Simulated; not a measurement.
Consider the formal hydrolysis of the Sn–B bond: `C[B](C)[SnH3]` + H₂O → `[OH][SnH3]` + `CBC`.

Program: an electronic-structure code. Geometries: PBE0-D4/def2-TZVP. ΔE: electronic, gas phase. CCSD(T)/CBS adds triple-zeta CCSD(T) − MP2 to the extrapolated MP2 energy (def2 sets, frozen cores). This one scheme is used for every species. DFT in def2-TZVPP. def2 core potentials past Kr. For Sn outer-core shells are correlated without core-valence functions, which leaves a few kJ/mol of doubt a bond.

CCSD(T)/CBS gives -14.4 kJ/mol.

(1) Another level gave -15.3 kJ/mol. Which?
A. SCS-MP2/def2-TZVPP
B. PBE-D4/def2-TZVPP
C. CCSD(T)/def2-TZVPP
D. HF/def2-TZVPP

Largest T1 diagnostic among the species: 0.014.

Results:

(1) C. CCSD(T)/def2-TZVPP -15.3, PBE-D4 -10.8, SCS-MP2/def2-TZVPP -24.1, HF/def2-TZVPP -42.7 kJ/mol.

In def2-TZVPP, CCSD(T) changes the Hartree–Fock value by +27.4 kJ/mol (the triples alone add +2.0 kJ/mol) and MP2 changes it by +27.9 kJ/mol. The D4 term adds +8.9 kJ/mol with B3LYP and +5.2 kJ/mol with PBE0; it sums over pairs of atoms, weighted by their polarisabilities, and B3LYP, whose exchange is more repulsive, gets the larger term.

B3LYP here is the variant with VWN-RPA as its local correlation; programs differ in this.

CCSD(T)/CBS has its own doubt, a few kJ/mol and more with outer-core shells, so smaller differences from it don't rank the levels.

Wall times of runs on species here (3 to 13 atoms): PBE-D4/def2-TZVPP single point (4 runs), 0.25 to 2.5 s each; CCSD(T)/def2-TZVPP single point (4 runs), 0.3 s to 3.5 min each. They ran on 2 to 4 threads of Arm Neoverse V1 or Arm Neoverse V2 (where recorded). Some hosts were shared, so the times are rough. The program was a development build.
